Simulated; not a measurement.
Computed with an electronic-structure code on PBE0-D4/def2-TZVP structures; ΔE is electronic, products minus reactants. CCSD(T)/CBS adds triple-zeta CCSD(T) − MP2 to the extrapolated MP2 energy (def2 sets, frozen cores). This one scheme is used for every species. DFT in def2-TZVPP. B3LYP here is the variant with VWN-RPA as its local correlation; programs differ in this. One conformer a species, not always the lowest. Close contacts that the SMILES don't draw, and that count in the energies: Al···F 2.01 Å in `CB(F)[NH][AlH2]`.

Consider the cleavage of the B–Al bond: `[CH3][AlH][B](C)F` + `[NH2][AlH2]` → `CB(F)[NH][AlH2]` + `[CH3][AlH2]`.

```
             level  ΔE (kJ/mol)  difference from CCSD(T)/CBS
            PBE-D4       -148.8                         16.2
         r2SCAN-D4       -167.2                         -2.2
           PBE0-D4       -157.7                          7.3
          B3LYP-D4       -158.5                          6.5
           ωB97X-V       -162.7                          2.3
           ωB97M-V       -168.9                         -3.9
            B2PLYP       -161.8                          3.2
               PBE       -146.3                         18.7
            r2SCAN       -166.7                         -1.7
              PBE0       -155.7                          9.3
             B3LYP       -154.4                         10.6
     HF/def2-TZVPP       -164.9                          0.1
    MP2/def2-TZVPP       -172.2                         -7.2
SCS-MP2/def2-TZVPP       -169.0                         -4.0
   CCSD/def2-TZVPP       -164.5                          0.5
CCSD(T)/def2-TZVPP       -165.1                         -0.1
     HF/def2-QZVPP       -166.2                         -1.2
    MP2/def2-QZVPP       -172.6                         -7.6
SCS-MP2/def2-QZVPP       -169.3                         -4.3
      HF/CBS(def2)       -166.3                         -1.3
     MP2/CBS(def2)       -172.1                         -7.1
    CCSD/CBS(def2)       -164.4                          0.6
       CCSD(T)/CBS       -165.0                            0
```

Largest T1 diagnostic among the species: 0.012.

The D4 term adds −4.1 kJ/mol with B3LYP and −2.0 kJ/mol with PBE0; it sums over pairs of atoms, weighted by their polarisabilities, and B3LYP, whose exchange is more repulsive, gets the larger term. From PBE to PBE0 (25 % exact exchange), in def2-TZVPP and without D4, ΔE moves by −9.4 kJ/mol.

CCSD(T)/CBS has its own doubt, a few kJ/mol and more with outer-core shells, so smaller differences from it don't rank the levels.

Wall-clock times of runs on species here (6 to 12 atoms): PBE0-D4/def2-TZVPP single point (4 runs), 1.2 to 2.6 s each on 2 to 4 threads; B3LYP-D4/def2-TZVPP single point (4 runs), 1.7 to 3.9 s each on 2 to 4 threads; B97M-V/def2-TZVPP single point (3 runs), 4.2 to 7 s each on 2 to 4 threads; PBE0-D4/def2-TZVP relaxation (4 runs), 4.3 s to 3.7 min each on 2 to 4 threads; PBE0-D4/def2-TZVP vibrational analysis (3 runs), 36 s to 1.7 min each on 2 to 4 threads; CCSD(T)/def2-QZVPP single point (2 runs), 77 s to 6.2 min each on 2 threads. The processor was Arm Neoverse V2 (where recorded). Some hosts were shared, and the program was a development build.
